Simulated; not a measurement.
InMe2F (C₂H₆FIn). Total charge 0; singlet. Geometry B3LYP-D4/def2-SVP, basis def2-TZVP.

Cartesian coordinates in Å:
```
In -0.324 0.254 0.167
C 1.470 1.446 -0.062
H 1.731 1.525 -1.128
H 2.309 0.979 0.474
H 1.278 2.448 0.346
C -1.075 -1.755 -0.142
H -0.543 -2.456 0.518
H -0.919 -2.064 -1.185
H -2.148 -1.767 0.095
F -1.778 1.391 0.918
```

```json
{"run": "A", "HOMO (eV)": "-7.86", "LUMO (eV)": "-0.88"}
{"run": "B", "HOMO (eV)": "-8.99", "LUMO (eV)": "-0.28"}
{"run": "C", "HOMO (eV)": "-6.46", "LUMO (eV)": "-1.75"}
{"run": "D", "HOMO (eV)": "-7.69", "LUMO (eV)": "-1.04"}
{"run": "E", "HOMO (eV)": "-6.72", "LUMO (eV)": "-1.48"}
{"run": "F", "HOMO (eV)": "-7.18", "LUMO (eV)": "-1.24"}
```

In the def2 sets In takes a core potential; there is no spin–orbit coupling.

Q: The runs used CAM-B3LYP, PBE, PBE0, r2SCAN, r2SCAN0, r2SCANh. Estimate which is which.

A: A r2SCAN0 (25 % exact exchange); B CAM-B3LYP (range-separated); C PBE (0 % exact exchange); D PBE0 (25 % exact exchange); E r2SCAN (0 % exact exchange); F r2SCANh (10 % exact exchange). Exact exchange lowers occupied and raises empty levels; among semilocal functionals meta-GGAs tend to open the gap a little, and such runs are hard to tell apart. The gap grows from 4.71 eV (PBE) to 8.71 eV (CAM-B3LYP).

Timing: 6 timed runs behind this (inputs of 10 atoms) took 2.3 to 4.2 s of wall time each (median 3.8 s), on 4 threads of Intel Xeon at 2.5 GHz. Launch command: `dft run in.yaml --threads 4 --pin off --events-out ev --progress --plain --max-ram 3916MiB`. The hosts were shared with other jobs. The program was a development build.
